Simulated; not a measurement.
Reaction (redistribution): `B[SiH2]N[SiH2]F` + `CCBO` → `C[SiH2]N[SiH2]F` + `BCBO`

Calculated with an electronic-structure code (gas phase, PBE0-D4/def2-TZVP geometries, no zero-point term in ΔE). CBS: MP2 limit from def2 TZ/QZ plus the TZ coupled-cluster correction, frozen cores. Functionals use def2-TZVPP. B3LYP here is the variant with VWN-RPA as its local correlation; programs differ in this. Each species was taken in one conformer, which may not be the lowest.

| level | ΔE (kcal/mol) |
| --- | --- |
| r2SCAN-D4 | -25.2 |
| PBE0-D4 | -24.1 |
| B3LYP-D4 | -25.2 |
| PBE | -24.0 |
| CCSD/def2-TZVPP | -25.0 |
| HF/def2-QZVPP | -28.3 |
| SCS-MP2/def2-QZVPP | -26.3 |
| HF/CBS(def2) | -28.3 |

(1) What does CCSD(T)/CBS give? (Best estimate.)

Largest T1 diagnostic among the species: 0.013.

Results:

(1) The calculation gave: -25.2 kcal/mol. The listed levels differ from it by 0.0, 1.1, 0.0, 1.2, 0.2, -3.1, -1.1, -3.1 kcal/mol.

The D4 term adds +0.9 kcal/mol with B3LYP and +0.4 kcal/mol with PBE0; it sums over pairs of atoms, weighted by their polarisabilities, and B3LYP, whose exchange is more repulsive, gets the larger term. In def2-TZVPP, CCSD(T) changes the Hartree–Fock value by +3.4 kcal/mol (the triples alone add +0.4 kcal/mol) and MP2 changes it by +1.5 kcal/mol.

CCSD(T)/CBS has its own doubt, a few kJ/mol and more with outer-core shells, so smaller differences from it don't rank the levels.

Wall-clock times of runs on species here (10 to 13 atoms): PBE0-D4/def2-TZVPP single point (4 runs), 2.3 to 5.5 s each; r2SCAN-D4/def2-TZVPP single point (4 runs), 4.3 to 8.6 s each; PBE0-D4/def2-TZVP relaxation (4 runs), 30 to 66 s each; PBE0-D4/def2-TZVP vibrational analysis (3 runs), 99 s to 4 min each. They ran on 2 to 4 threads of Arm Neoverse V1 or Arm Neoverse V2 (where recorded). Some hosts were shared with other jobs. The program was a development build.
